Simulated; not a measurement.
Basis-set extrapolation for C10H7F3O2, SMILES `O=C(/C=C(\O)c1ccccc1)C(F)(F)F` (PBE0-D4/def2-TZVP geometry, frozen core). Multiplicity 1, RHF reference.

```json
{"": "HF", "def2-TZVPP": "-831.122448", "def2-QZVPP": "-831.157283"}
{"": "MP2 correlation", "def2-TZVPP": "-2.759964", "def2-QZVPP": "-2.969258"}
{"": "CCSD(T) correlation", "def2-TZVPP": "-2.911501", "def2-QZVPP": "not run"}
```

Energies in hartree. Use E(X) = E(∞) + A·exp(−7.88·√X) for Hartree–Fock and E(X) = E(∞) + B·X^(−2.97) for correlation, with X = 3 and 4, and add CCSD(T) minus MP2 of the smaller set to the MP2 limit.

Question: What is the CCSD(T) energy at the basis-set limit?

Answer: HF limit: -831.157283 + (-0.034835) × 0.13774 = -831.16208. MP2 limit: -2.969258 + (-0.209294) × 0.74074 = -3.12429. Higher-order term: -2.911501 − (-2.759964) = -0.15154. Total: -834.43791 hartree, 1060.6 kJ/mol below CCSD(T)/def2-TZVPP.

Wall-clock times of runs on this molecule (22 atoms): PBE0-D4/def2-TZVPP single point, 2.2 s; CCSD(T)/def2-TZVPP single point, 82 s. They ran on one NVIDIA H100 GPU, with 11 threads of AMD EPYC 7R13. The hosts were shared, so the times are rough. The program was a development build.
